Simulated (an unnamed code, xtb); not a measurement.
One start relaxed at several levels (xtb for GFN2-xTB, else the unnamed code in def2-TZVP with def2 ECPs; the unnamed code runs restricted): SnF3(CH3), start shape: tetrahedral.

```xyz
8

Sn    -0.7043     0.7130     0.1266
F     -0.0667     2.0646     1.5493
F     -1.0195     1.6936    -1.6612
F     -2.4653    -0.1628     0.7505
C      0.8737    -0.8845    -0.1571
H      0.8369    -1.2544    -1.1817
H      1.8588    -0.4621     0.0408
H      0.6865    -1.7074     0.5327
```
Charge 0, spin multiplicity 1. The methyl group starts twisted halfway between staggered and eclipsed. Its torsion (the lowest mode) is almost flat, and both runs stop with it still twisted: PBE-D3(BJ) barely turns it, and GFN2-xTB turns it part of the way towards eclipsed. The C3 point group below comes from this leftover twist; the staggered and eclipsed forms are C3v.

Bonds are judged by distance (1.2 times the sum of covalent radii, 1.32 for bridging hydrogen, 1.5 where pieces are held stiffly; atoms across a flat four-ring of two O, N, S or halogen bridges, and doubly bridged s-block atoms, are not joined).

| level | first stationary point | lowering from it (kcal/mol) | final structure | point group | C–Sn bonds (Å) | F–Sn bonds (Å) | C–H bonds (Å) | lowest mode (cm⁻¹) | rough cost (core-s, shared machine) |
|---|---|---|---|---|---|---|---|---|---|
| GFN2-xTB | minimum | 0.0 | same bonds, slightly distorted tetrahedral (largest angles 115°) | C3 | 2.187 | 1.968 | 1.084 | 28 | - |
| PBE-D3(BJ) | not proven a minimum (small imaginary modes left: 14i cm⁻¹) | 0.0 | same bonds, slightly distorted tetrahedral | C3 | 2.129 | 1.927 | 1.095 | 14i | 100 |
